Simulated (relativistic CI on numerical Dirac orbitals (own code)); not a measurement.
**Cn58+: q coefficients and field-shift factors**

Method of calculation: Dirac-Coulomb-Breit CI, KLI orbitals optimised for each configuration, derivatives by finite differences, unscaled Slater integrals, QED left out (own radial code, finite nucleus).

Configurations in the expansion (outside the closed core [Ar] 3d10 4p6 4d10): 4s²4f⁸, 4s4f⁹, 4f¹⁰. Levels of other configurations are missing.

With x = (α/α₀)² − 1 an excitation energy changes as ω = ω₀ + qx; K = 2q/ω₀ is the relative enhancement. Terms are leading LS components, so labels can repeat. The field-shift factor is F = δν/δ⟨r²⟩ for the transition from the lowest level.

Lowest level 4s²4f⁸ ⁵G6.

```
      Level  ω₀ (cm⁻¹)  q (cm⁻¹)        K  F (GHz/fm²)
 4s²4f⁸ ³F4      16824     20.51  0.00244        0.813
 4s²4f⁸ ³P2      78842     12540    0.318         9.07
 4s²4f⁸ ³P0     171559     50930    0.594         27.3
 4s²4f⁸ ⁷F5     278082    310700     2.23          118
 4s²4f⁸ ⁷F6     280379    297800     2.12          115
 4s²4f⁸ ⁵D3     297181    312100      2.1          120
 4s²4f⁸ ⁵D4     319557    297800     1.86          117
4s²4f⁸ ³M10     320532    280100     1.75          114
 4s²4f⁸ ³I7     331261    290100     1.75          117
 4s²4f⁸ ⁵D1     335585    323100     1.93          126
 4s²4f⁸ ³K8     351697    289100     1.64          119
 4s²4f⁸ ³G5     359138    296700     1.65          120
 4s²4f⁸ ³L9     360960    285300     1.58          119
```

At this charge energies of transitions that change n are usually good to better than 1 %, and those within a shell (Δn = 0) to a few per cent.
